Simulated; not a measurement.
All-electron calculation, scalar-relativistic Kohn-Sham, r2SCAN, spin-polarised, spherical densities, finite nucleus; open shells are filled with parallel spins first (spin-orbit coupling, left out, can overturn this in heavy ions); meta-GGA in the generalised Kohn-Sham scheme; Fermi nuclear charge, rms radius of each element as measured or else 0.836 A^(1/3) + 0.57 fm. Program: a radial shooting solver on a logarithmic mesh with Libxc functionals. Each species is in its NIST ground configuration. Rank Db+, Hs+, Bh+, Rf+, Sg+ by radius at which the density is 0.001 e/bohr^3 (bohr), largest first.

Answer. Rf+ 4.57, Db+ 4.51, Sg+ 4.44, Bh+ 4.36, Hs+ 4.29.

Timing: 10 timed runs behind this needed 0.18 to 0.2 s of wall time each (median 0.19 s), on one thread (processor not recorded).
